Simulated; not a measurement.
Values are calculated unless marked as measured or tabulated.
Task: Excited configurations of the neptunium ion Np3+: one electron is placed in a higher orbital outside [Rn] 5f3. The ground configuration is [Rn] 5f4. Level of theory: scalar-relativistic Kohn-Sham, BLYP, spin-polarised, spherical densities, finite nucleus; open shells are filled with parallel spins first (spin-orbit coupling, left out, can overturn this in heavy ions); Fermi nuclear charge, rms radius 5.7436 fm (a radial shooting solver on a logarithmic mesh with Libxc functionals). Excitation = E - E(ground); binding = E(ion) - E, where the ion is the core of charge +4; n* = 4/sqrt(2 binding) in atomic units, and the quantum defect is n - n*.

outer orbital  excitation (eV)  binding (eV)     n*  quantum defect  eigenvalue (eV)  <r> (bohr)
6d                       5.956        28.876  2.746           3.254          -24.412       2.425
6f                      21.082        13.751  3.979           2.021          -11.532       4.498
7s                       6.911        27.921  2.792           4.208          -24.552       3.119
7d                      20.222        14.611  3.860           3.140          -12.849       5.104
7f                      25.710         9.122  4.885           2.115           -7.912       7.742

Estimate the row for 7p.

Result: excitation (eV) 13.441; binding (eV) 21.392; n* 3.190; quantum defect 3.810; eigenvalue (eV) -18.738; <r> (bohr) 3.788. The Delta-SCF ionisation energy is 34.833 eV (NIST Atomic Spectra Database: 33.8 eV, semi-empirical). Self-interaction in the functional shifts the binding energies and quantum defects, so they are the method's values and not measured ones. Open shells are spherical and high-spin; term and fine-structure splittings are not resolved. Spin-orbit splitting is averaged out at the scalar-relativistic level.

Cost: 8 timed runs behind this took 0.43 to 0.54 s of wall time each (median 0.44 s), on one thread (processor not recorded).
